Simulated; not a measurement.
The vanadium ion V15+, 8 electrons, occupied as [He] 2s2 2p4 (the NIST ground configuration). Calculated with a radial shooting solver on a logarithmic mesh with Libxc functionals: scalar-relativistic Kohn-Sham, PBE, spin-polarised, spherical densities, point nucleus; open shells are filled with parallel spins first.

Unscreened Slater integrals over Kohn-Sham orbitals (cm^-1). They are taken over the spin-up orbitals.

integral,value
"F0(2p,2p)",780870
"F2(2p,2p)",370980
"F0(2p,2s)",717260
"G1(2p,2s)",411660
"F0(2p,1s)",1064900
"G1(2p,1s)",185870
"F0(2s,2s)",676550
"F0(2s,1s)",949110
"G0(2s,1s)",89390
"F0(1s,1s)",3112700

Derived for the open shells (J is the average intra-shell exchange parameter used in DFT+U). 2p: J = F2/5 = 74200 cm^-1; in LS coupling 1D lies 6 F2/25 = 89040 cm^-1 above 3P.

The calculation behind this took 0.11 s of wall time on one thread of Arm Neoverse N1. The host was shared, so the time is rough.
